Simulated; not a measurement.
Problem. Es2+, 97 electrons, occupied as [Rn] 5f10 7p1 (not the ground configuration). Method: non-relativistic Kohn-Sham, BLYP, spin-polarised, spherical densities, point nucleus; open shells are filled with parallel spins first (spin-orbit coupling, left out, can overturn this in heavy ions); relativity is left out, which matters for an element this heavy; computed with a radial shooting solver on a logarithmic mesh with Libxc functionals. Some entries of the table are withheld. Estimate them.

| orbital | occ. | eigenvalue (eV) | <1/r> (bohr^-1) |
|---|---|---|---|
| 1s up | 1 | -117015.6 | 98.44 |
| 1s down | 1 | -117015.6 | 98.44 |
| 2s up | 1 | -20614.60 | 23.42 |
| 2s down | 1 | -20614.53 | 23.42 |
| 2p up | 3 | -19996.53 | 23.47 |
| 2p down | 3 | -19996.49 | 23.47 |
| 3s up | 1 | -5333.280 | 9.282 |
| 3s down | 1 | -5332.469 | 9.283 |
| 3p up | 3 | -5025.757 | 9.252 |
| 3p down | 3 | -5025.010 | 9.253 |
| 3d up | 5 | -4450.791 | 9.213 |
| 3d down | 5 | -4450.236 | 9.213 |
| 4s up | 1 | -1408.810 | 4.267 |
| 4s down | 1 | -1408.500 | 4.267 |
| 4p up | 3 | -1263.062 | 4.195 |
| 4p down | 3 | -1262.731 | 4.195 |
| 4d up | 5 | -990.1989 | 4.056 |
| 4d down | 5 | -989.8031 | 4.056 |
| 4f up | 7 | -609.0836 | 3.846 |
| 4f down | 7 | -608.4609 | 3.847 |
| 5s up | 1 | -323.7033 | 2.028 |
| 5s down | 1 | -321.1757 | 2.031 |
| 5p up | 3 | -264.5440 | 1.940 |
| 5p down | 3 | -261.9452 | 1.943 |
| 5d up | 5 | -159.5580 | 1.744 |
| 5d down | 5 | -156.8470 | 1.746 |
| 6s up | 1 | (1) | (2) |
| 6s down | 1 | (3) | (4) |
| 6p up | 3 | -41.9838 | 0.7646 |
| 6p down | 3 | -40.8017 | 0.7540 |
| 5f up | 7 | -35.7736 | 1.296 |
| 5f down | 3 | -33.2267 | 1.286 |
| 7p up | 1 | -12.0546 | (5) |

Solution. 
(1) 6s up eigenvalue (eV): -58.7328
(2) 6s up <1/r> (bohr^-1): 0.8598
(3) 6s down eigenvalue (eV): -57.2383
(4) 6s down <1/r> (bohr^-1): 0.8502
(5) 7p up <1/r> (bohr^-1): 0.2978

Cost: the calculation behind this took 0.28 s (wall time) on one thread (processor not recorded).
